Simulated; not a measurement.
Isoelectronic series with 2 electrons, all held in the configuration [He], which need not be the ground one along the series. All-electron calculation, Dirac Kohn-Sham, PBE, spin-unpolarised, spherical densities, finite nucleus; Fermi nuclear charge, rms radius of each element as measured or else 0.836 A^(1/3) + 0.57 fm. Program: a radial shooting solver on a logarithmic mesh with Libxc functionals. Total energies (hartree) and mean radii <r> (bohr):

| ion | E (hartree) | 1s1/2 |
|---|---|---|
| He | -2.89307 | 0.9458 |
| Ne8+ | -93.91468 | 0.1561 |
| Ar16+ | -314.03075 | 0.08477 |
| Fe24+ | -665.57267 | 0.05791 |
| Se32+ | -1152.36232 | 0.04373 |
| Mo40+ | -1779.93100 | 0.03492 |
| Sn48+ | -2555.84837 | 0.02887 |
| Ce56+ | -3490.2170 | 0.02443 |
| Dy64+ | -4596.3638 | 0.02100 |
| W72+ | -5892.0887 | 0.01825 |
| Pb80+ | -7401.1477 | 0.01598 |
| Th88+ | -9155.5252 | 0.01404 |
| Cf96+ | -11201.3538 | 0.01234 |
| Sg104+ | -13602.7597 | 0.01082 |
| Fl112+ | -16455.3746 | 0.009433 |

Time and hardware: 15 timed runs behind this took 0.01 to 0.02 s of wall time each (median 0.02 s), on one thread (processor not recorded).
